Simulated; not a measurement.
Cl$_{4}$Ga, charge -1, singlet, at a GFN2-xTB geometry (such geometries of metal compounds can be far from the true shape) (a gas-phase anion, which may not be bound at this level). Base run: BLYP/cc-pVDZ run with an electronic-structure code.

The input:
Input:
```yaml
crystal:
  periodic: [false, false, false]
  atoms:
    - {symbol: Ga, position_ang: [0.00000000, 0.00000000, -0.00000000]}
    - {symbol: Cl, position_ang: [1.71278737, -0.59908363, -1.19330116]}
    - {symbol: Cl, position_ang: [0.65537446, 0.49189976, 2.01122558]}
    - {symbol: Cl, position_ang: [-0.93767909, 1.73912871, -0.90149802]}
    - {symbol: Cl, position_ang: [-1.43048275, -1.63194484, 0.08357359]}
basis:
  gaussian:
    orbitals: cc-pVDZ
hamiltonian:
  xc: blyp
total_charge: -1
```

The base run was repeated with changes; each row names its change, and settings that it needs were set with it.

```csv
change,ΔE vs base (kcal/mol),<S^2>
base,0.000,0.000
reference = unrestricted,0.000,0.000
charge = 0; multiplicity = 4; reference = restricted open-shell,255.8,3.750
charge = -1; multiplicity = 3,137.9,2.001
charge = -2; multiplicity = 2,142.5,0.750
charge = 0; multiplicity = 2; reference = restricted open-shell,118.4,0.750
charge = -1; multiplicity = 5,326.8,6.002
charge = 0; multiplicity = 2,118.2,0.751
charge = -1; multiplicity = 3; reference = restricted open-shell,138.2,2.000
charge = 0; multiplicity = 4,255.3,3.752
charge = 1; multiplicity = 1,372.1,0.000
```

All states are at the same geometry, so the differences are vertical. Another spin state of an ion may lie lower. Anions depend strongly on diffuse functions, and one that lies above the neutral species isn't bound at this level. A row whose <S^2> is well above S(S+1) is a mixture of spin states.
